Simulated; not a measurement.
A set of 12 reactions (redistribution), with CCSD(T)/CBS values in kJ/mol:

| reaction | ΔE |
| --- | --- |
| `C=C(C)BC` + `O[SiH2]C(F)Cl` → `C=C(C)B(C)F` + `O[SiH2]CCl` | -244.1 |
| `[CH3][GeH]([F])[SiH3]` + `P[SiH2][AlH][Cl]` → `[CH3][GeH]([SiH3])[PH2]` + `F[SiH2][AlH][Cl]` | -59.0 |
| `C[SiH2]BCCl` + `[ZnH2]` → `B[SiH2]C` + `Cl[CH2][ZnH]` | 34.6 |
| `BB[SiH3]` + `BC=S` → `BB` + `BC([SiH3])=S` | -17.3 |
| `C[CH2][GeH]([OH])[OH]` + `CCB(O)O[SiH3]` → `[OH][GeH]([OH])[O][SiH3]` + `CCB(O)CC` | 70.7 |
| `[CH3][SnH]([OH])[F]` + `BC=NB` → `[BH2][SnH]([OH])[F]` + `B/C=N/C` | 179.5 |
| `BB[SiH3]` + `O[SiH]1C=N1` → `BBO` + `[SiH3][SiH]1C=N1` | -33.9 |
| `[SiH3]OC[SiH2]S` + `Cl[BH][ZnH]` → `S[SiH2]BCl` + `[SiH3]O[CH2][ZnH]` | 19.0 |
| `N=C1O[SiH]1N` + `C[CH](C)[MgH]` → `N=C1O[SiH2]1` + `C[CH](C)[Mg][NH2]` | 20.4 |
| `C=C[SiH2]O[SiH](F)F` + `F[SiH2][SiH](Cl)Cl` → `F[SiH](F)[SiH](Cl)Cl` + `C=C[SiH2]O[SiH2]F` | 21.4 |
| `[CH3][AlH][SiH2]Br` + `C[SiH](O)F` → `O[SiH](F)[SiH2]Br` + `[CH3][AlH][CH3]` | 32.3 |
| `CB[NH][AlH2]` + `OCOC[SiH3]` → `[AlH2][O]C[SiH3]` + `CBNCO` | -59.1 |

Gas-phase electronic energies from the program, PBE0-D4/def2-TZVP geometries. CBS: MP2 limit from def2 TZ/QZ plus the TZ coupled-cluster correction, frozen cores. This one scheme is used for every species. Functionals use def2-TZVPP. B3LYP here is the variant with VWN-RPA as its local correlation; programs differ in this. def2 core potentials past Kr. For Br, Ge, Mg, Sn outer-core shells are correlated without core-valence functions, which leaves a few kJ/mol of doubt a bond. Scalar relativity is left out up to krypton. Each species was taken in one conformer, which may not be the lowest. Close contacts that the SMILES don't draw, and that count in the energies: Cl···B 2.17 Å in `C[SiH2]BCCl`; S···B 2.17 Å in `BC=S`; S···B 2.10 Å in `BC([SiH3])=S`; Br···Al 2.67 Å in `[CH3][AlH][SiH2]Br`.

(1) Give the mean, mean absolute and largest difference (level minus CCSD(T)/CBS, kJ/mol) for: PBE-D4, r2SCAN-D4, B3LYP-D4, ωB97X-V, B2PLYP, PBE, r2SCAN, B3LYP, HF/def2-TZVPP, MP2/def2-TZVPP, SCS-MP2/def2-TZVPP, MP2/def2-QZVPP, HF/CBS(def2), MP2/CBS(def2). (Best estimate.)

The largest T1 diagnostic in the set is 0.021, for `BC=S` (customary mark 0.02).

CCSD(T)/CBS is a level of theory with its own doubt, and the functionals carry their triple-zeta basis error, so these figures describe this set and don't rank the functionals.

## Answers

(1) The calculation gave: 
| level | mean | mean absolute | largest |
| --- | --- | --- | --- |
| PBE-D4 | 5.5 | 8.2 | 15.8 |
| r2SCAN-D4 | 5.1 | 5.7 | 15.5 |
| B3LYP-D4 | 1.3 | 4.2 | 8.3 |
| ωB97X-V | 1.5 | 4.0 | 10.4 |
| B2PLYP | -0.5 | 2.7 | -7.9 |
| PBE | 4.7 | 7.7 | 15.5 |
| r2SCAN | 4.9 | 5.6 | 15.4 |
| B3LYP | 0.1 | 5.0 | -10.3 |
| HF/def2-TZVPP | -4.2 | 10.5 | -25.9 |
| MP2/def2-TZVPP | -1.1 | 3.3 | -7.1 |
| SCS-MP2/def2-TZVPP | -2.4 | 2.9 | -7.4 |
| MP2/def2-QZVPP | -1.4 | 2.8 | -8.2 |
| HF/CBS(def2) | -4.6 | 10.8 | -25.1 |
| MP2/CBS(def2) | -1.4 | 3.0 | -8.5 |

Wall times of runs on species here (3 to 17 atoms): PBE-D4/def2-TZVPP single point (47 runs), 0.8 to 23 s each on 2 to 8 threads, plus one NVIDIA H100 GPU for 4 of the runs; B3LYP-D4/def2-TZVPP single point (47 runs), 1 to 37 s each on 2 to 8 threads, plus one NVIDIA H100 GPU for 4 of the runs; wB97X-V/def2-TZVPP single point (47 runs), 1.9 to 54 s each on 2 to 8 threads, plus one NVIDIA H100 GPU for 4 of the runs; MP2/def2-QZVPP single point (41 runs), 3.2 to 58 s each on 2 to 8 threads, plus one NVIDIA H100 GPU for 4 of the runs; CCSD(T)/def2-TZVPP single point (43 runs), 2.3 s to 9.2 min each on 2 to 8 threads, plus one NVIDIA H100 GPU for 5 of the runs; CCSD(T)/def2-QZVPP single point (2 runs), 3.9 min each on 2 to 3 threads, plus one NVIDIA H100 GPU for one of the runs. They ran on various AMD EPYC, Arm Neoverse and Intel Xeon processors (where recorded). Some hosts and some GPUs were shared, so the times are rough. The program was a development build.
